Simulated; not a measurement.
`CCB(F)Br` + `[F][Zn][Cl]` → `FB(Cl)Br` + `C[CH2][Zn][F]` at 400 K and 1 bar (redistribution).

Calculated with an electronic-structure code (gas phase, PBE0-D4/def2-TZVP geometries, no zero-point term in ΔE). CCSD(T)/CBS adds triple-zeta CCSD(T) − MP2 to the extrapolated MP2 energy (def2 sets, frozen cores). For Br outer-core shells are correlated without core-valence functions, which leaves a few kJ/mol of doubt a bond. Scalar relativity is left out up to krypton. Each species was taken in one conformer, which may not be the lowest.

| species | CCSD(T)/CBS energy (Eh) | H − E (kJ/mol) | S (J/(mol·K)) |
| --- | --- | --- | --- |
| `CCB(F)Br` | -2777.13014 | 221.3 | 378.1 |
| `[F][Zn][Cl]` | -2338.03728 | 27.3 | 287.2 |
| `FB(Cl)Br` | -3157.81685 | 43.1 | 323.4 |
| `C[CH2][Zn][F]` | -1957.32060 | 202.3 | 349.5 |

H − E and S are ideal-gas, rigid-rotor, harmonic terms from PBE0-D4/def2-TZVP, for one conformer and one mirror image of each species. 1 Eh = 2625.50 kJ/mol, R = 8.31446 J/(mol·K).

Task: By hand: ΔE, ΔH, ΔS and ΔG.

Result: ΔE = (-3157.81685) + (-1957.32060) − (-2777.13014) − (-2338.03728) = 0.02997 Eh = 78.7 kJ/mol. Δ(H − E) = 43.1 + 202.3 − 221.3 − 27.3 = -3.2, so ΔH = 75.5 kJ/mol. ΔS = 323.4 + 349.5 − 378.1 − 287.2 = 7.6 J/(mol·K). ΔG = 75.5 − 400 × (7.6)/1000 = 72.5 kJ/mol.

Task: By hand: the equilibrium constant, and the temperature at which ΔG would vanish if ΔH and ΔS stayed fixed.

Result: log₁₀ K = −ΔG/(RT ln 10) = -9.5. ΔG = 0 at ΔH/ΔS = 9934 K, far beyond where these terms or the molecules hold.

The number of gas molecules stays the same, so ΔS is small and ΔH decides. A doubt of 5 kJ/mol in ΔE shifts log₁₀ K by 0.7 here. Other conformers and mirror images would add mixing entropy, several J/(mol·K) or more a flexible species. Modes under 60 cm⁻¹, often nearly free rotors, make the harmonic entropy too high. These are equilibria of isolated gas molecules and say nothing of rates. Largest T1 diagnostic: 0.016 (customary marks: 0.02 for closed shells, 0.045 for open ones).

Wall-clock times of runs on species here (3 to 10 atoms): PBE0-D4/def2-TZVP relaxation (4 runs), 4.8 to 23 s each; PBE0-D4/def2-TZVP vibrational analysis (4 runs), 14 s to 2 min each. They ran on 2 to 4 threads of Arm Neoverse V1 or Arm Neoverse V2 (where recorded). Some hosts were shared, and the program was a development build.
